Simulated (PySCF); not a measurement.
A series of related molecules.

All values: B3LYP/def2-SVPD (PySCF) at PBE0-D3(BJ)/def2-SVP geometries, gas phase, one conformer each. Core orbitals are frozen in the response; Δα² is half the sum of the squared differences of the principal polarisabilities.

(1) Rank by vertical ionisation energy (ΔSCF), lowest first.
A. `CB(C)[SiH]1C[SiH2]C1`
B. `FB(F)[SiH]1C[SiH2]C1`
C. `O=C[SiH]1C[SiH2]C1`
D. `C1[SiH2]C[SiH]1CC#N`
E. `C[Si](C)(C)O[SiH]1C[SiH2]C1`
F. `FC(F)(F)[SiH]1C[SiH2]C1`

(2) Rank by dipole moment, highest first.
A. `[N:1]#[C:2][CH2:3][SiH:4]1[CH2:5][SiH2:6][CH2:7]1` with C2–C3–Si4–C5 64°, C3–Si4–C5–Si6 96°, Si4–C5–Si6–C7 16°, C5–Si6–C7–Si4 -16°, C3–Si4–C7–Si6 -96°
B. `[CH2:1]1[CH2:2][CH2:3][CH:4]([SiH:5]2[CH2:6][SiH2:7][CH2:8]2)[CH2:9]1` with C3–C4–Si5–C6 66°, C9–C1–C2–C3 6°, C1–C2–C3–C4 19°, C2–C3–C4–Si5 -162°, C4–Si5–C6–Si7 106°
C. `[cH:1]1[cH:2][cH:3][c:4]([SiH:5]2[CH2:6][SiH2:7][CH2:8]2)[n:9][cH:10]1` with C3–C4–Si5–C6 -13°, C4–Si5–C6–Si7 -96°, Si5–C6–Si7–C8 -16°, C6–Si7–C8–Si5 16°, C4–Si5–C8–Si7 98°
D. `[CH3:1]/[N:2]=[CH:3]/[SiH:4]1[CH2:5][SiH2:6][CH2:7]1` with N2–C3–Si4–C5 8°
E. `[O:1]=[CH:2][SiH:3]1[CH2:4][SiH2:5][CH2:6]1` with O1–C2–Si3–C4 123°, C2–Si3–C4–Si5 95°, Si3–C4–Si5–C6 16°, C4–Si5–C6–Si3 -16°, C2–Si3–C6–Si5 -95°
F. `[F:1][C:2]([F:3])([F:4])[SiH:5]1[CH2:6][SiH2:7][CH2:8]1` with C2–Si5–C6–Si7 -98°, Si5–C6–Si7–C8 -11°, C6–Si7–C8–Si5 11°, C2–Si5–C8–Si7 99°

(3) Rank by mean static polarisability, lowest first.
A. `FC(F)(F)[SiH]1C[SiH2]C1`
B. `C1CCC([SiH]2C[SiH2]C2)C1`
C. `[SiH2]1C[SiH](C=O)C1`
D. `N#CC[SiH]1C[SiH2]C1`
E. `C1[SiH](C[SiH2]1)O[Si](C)(C)C`
F. `[SiH3]S[SiH]1C[SiH2]C1`

Answers

(1) A (8.65 eV), C (8.91 eV), E (9.05 eV), B (9.61 eV), D (9.78 eV), F (9.96 eV).

(2) A (4.31 D), E (2.82 D), F (2.62 D), C (2.06 D), D (1.48 D), B (0.81 D).

(3) A (13.16 Å³), C (13.48 Å³), D (15.06 Å³), F (18.24 Å³), B (19.49 Å³), E (20.28 Å³).

All values together:

| SMILES | formula | μ (D) | HOMO (eV) | LUMO (eV) | α (Å³) | Δα (Å³) | electrons | α per electron (Å³) | ΔSCF removal energy (eV) |
| --- | --- | --- | --- | --- | --- | --- | --- | --- | --- |
| C/N=C/[SiH]1C[SiH2]C1 | C4H11NSi2 | 1.48 | -6.84 | -1.15 | 16.45 | 5.09 | 70 | 0.235 | 8.76 |
| N#CC[SiH]1C[SiH2]C1 | C4H9NSi2 | 4.31 | -7.89 | -0.39 | 15.06 | 4.86 | 68 | 0.222 | 9.78 |
| c1ccc([SiH]2C[SiH2]C2)nc1 | C7H11NSi2 | 2.06 | -6.94 | -1.36 | 20.51 | 8.15 | 88 | 0.233 | 8.71 |
| C[Si](C)(C)O[SiH]1C[SiH2]C1 | C5H16OSi3 | 0.54 | -7.31 | 0.09 | 20.28 | 3.26 | 96 | 0.211 | 9.05 |
| O=C[SiH]1C[SiH2]C1 | C3H8OSi2 | 2.82 | -6.70 | -1.90 | 13.48 | 4.48 | 62 | 0.217 | 8.91 |
| [SiH3]S[SiH]1C[SiH2]C1 | C2H10SSi3 | 1.27 | -7.05 | -0.57 | 18.24 | 4.55 | 80 | 0.228 | 9.02 |
| FB(F)[SiH]1C[SiH2]C1 | C2H7BF2Si2 | 1.56 | -7.62 | -1.46 | 13.27 | 3.49 | 70 | 0.190 | 9.61 |
| CB(C)[SiH]1C[SiH2]C1 | C4H13BSi2 | 0.95 | -6.82 | -1.53 | 17.35 | 5.29 | 70 | 0.248 | 8.65 |
| FC(F)(F)[SiH]1C[SiH2]C1 | C3H7F3Si2 | 2.62 | -7.96 | -0.46 | 13.16 | 3.10 | 80 | 0.165 | 9.96 |
| C1CCC([SiH]2C[SiH2]C2)C1 | C7H16Si2 | 0.81 | -7.16 | 0.03 | 19.49 | 5.10 | 86 | 0.227 | 8.96 |

Conformers: `[CH3:1]/[N:2]=[CH:3]/[SiH:4]1[CH2:5][SiH2:6][CH2:7]1` with N2–C3–Si4–C5 8°; `[N:1]#[C:2][CH2:3][SiH:4]1[CH2:5][SiH2:6][CH2:7]1` with C2–C3–Si4–C5 64°, C3–Si4–C5–Si6 96°, Si4–C5–Si6–C7 16°, C5–Si6–C7–Si4 -16°, C3–Si4–C7–Si6 -96°; `[cH:1]1[cH:2][cH:3][c:4]([SiH:5]2[CH2:6][SiH2:7][CH2:8]2)[n:9][cH:10]1` with C3–C4–Si5–C6 -13°, C4–Si5–C6–Si7 -96°, Si5–C6–Si7–C8 -16°, C6–Si7–C8–Si5 16°, C4–Si5–C8–Si7 98°; `[CH3:1][Si:2]([CH3:3])([CH3:4])[O:5][SiH:6]1[CH2:7][SiH2:8][CH2:9]1` with Si2–O5–Si6–C7 -49°, O5–Si6–C7–Si8 101°, Si6–C7–Si8–C9 15°, C7–Si8–C9–Si6 -15°, O5–Si6–C9–Si8 -101°; `[O:1]=[CH:2][SiH:3]1[CH2:4][SiH2:5][CH2:6]1` with O1–C2–Si3–C4 123°, C2–Si3–C4–Si5 95°, Si3–C4–Si5–C6 16°, C4–Si5–C6–Si3 -16°, C2–Si3–C6–Si5 -95°; `[SiH3:1][S:2][SiH:3]1[CH2:4][SiH2:5][CH2:6]1` with Si1–S2–Si3–C4 54°, S2–Si3–C4–Si5 -113°, Si3–C4–Si5–C6 -6°, C4–Si5–C6–Si3 6°, S2–Si3–C6–Si5 113°; `[F:1][B:2]([F:3])[SiH:4]1[CH2:5][SiH2:6][CH2:7]1` with F1–B2–Si4–C5 144°, B2–Si4–C5–Si6 94°, Si4–C5–Si6–C7 17°, C5–Si6–C7–Si4 -17°, B2–Si4–C7–Si6 -95°; `[CH3:1][B:2]([CH3:3])[SiH:4]1[CH2:5][SiH2:6][CH2:7]1` with C1–B2–Si4–C5 64°, B2–Si4–C5–Si6 -101°, Si4–C5–Si6–C7 -14°, C5–Si6–C7–Si4 14°, B2–Si4–C7–Si6 98°; `[F:1][C:2]([F:3])([F:4])[SiH:5]1[CH2:6][SiH2:7][CH2:8]1` with C2–Si5–C6–Si7 -98°, Si5–C6–Si7–C8 -11°, C6–Si7–C8–Si5 11°, C2–Si5–C8–Si7 99°; `[CH2:1]1[CH2:2][CH2:3][CH:4]([SiH:5]2[CH2:6][SiH2:7][CH2:8]2)[CH2:9]1` with C3–C4–Si5–C6 66°, C9–C1–C2–C3 6°, C1–C2–C3–C4 19°, C2–C3–C4–Si5 -162°, C4–Si5–C6–Si7 106°.

Q: By how much does the ΔSCF value exceed −ε(HOMO) over the species that have both?

A: By 1.74 to 2.21 eV, 1.91 eV on average, over 10 species.

Time and hardware: 10 timed runs behind this (TDDFT B3LYP/def2-SVPD; inputs of 14 to 25 atoms) took 2.5 to 20 min of wall time each (median 5.8 min), on one thread of various Arm Neoverse and Intel Xeon processors. The hosts were shared with other jobs.
